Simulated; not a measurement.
Start from `CCB(C)O` and change one atom or group to get `CCB(O)OC`.

PBE0-D4/def2-TZVP geometries, multiplicity 1. Each molecule was computed in one conformer, which needn't be the lowest.

```
                                          property  `CCB(C)O`
                 LUMO energy (PBE/def2-TZVPP) / eV      -0.31
                HOMO energy (PBE0/def2-TZVPP) / eV      -8.13
              HOMO–LUMO gap (PBE0/def2-TZVPP) / eV       8.83
           HOMO–LUMO gap (ωB97M-V/def2-TZVPP) / eV      12.44
size of the dipole moment (ωB97M-V/def2-TZVPP) / D       1.50
             LUMO energy (ωB97M-V/def2-TZVPP) / eV       1.99
```

(1) Give the same properties after the change, and the shifts. (Estimate.)

Results:

(1) The calculation gave: 
```csv
property,`CCB(O)OC`,shift
LUMO energy (PBE/def2-TZVPP) / eV,0.11,0.42
HOMO energy (PBE0/def2-TZVPP) / eV,-8.39,-0.26
HOMO–LUMO gap (PBE0/def2-TZVPP) / eV,9.28,0.45
HOMO–LUMO gap (ωB97M-V/def2-TZVPP) / eV,12.93,0.49
size of the dipole moment (ωB97M-V/def2-TZVPP) / D,1.67,0.17
LUMO energy (ωB97M-V/def2-TZVPP) / eV,2.20,0.21
```

With PBE0 the HOMO falls by 0.26 eV and the LUMO rises by 0.19 eV, so the gap widens by about 0.45 eV. PBE moves the HOMO by -0.14 eV and ωB97M-V by -0.29 eV. Dipoles are sizes alone; their direction can turn.

Positive LUMOs are unbound, so they and the gaps depend on the basis.

Wall times of runs on species here (14 to 15 atoms): PBE0-D4/def2-TZVPP single point (2 runs), 3 to 3.1 s each on 2 to 4 threads, plus one NVIDIA H100 GPU for one of the runs; PBE0-D4/def2-TZVP vibrational analysis, 3.1 min on 4 threads. They ran on AMD EPYC 7R13 or Arm Neoverse V2. The hosts and some GPUs were shared, so the times are rough. The program was a development build.
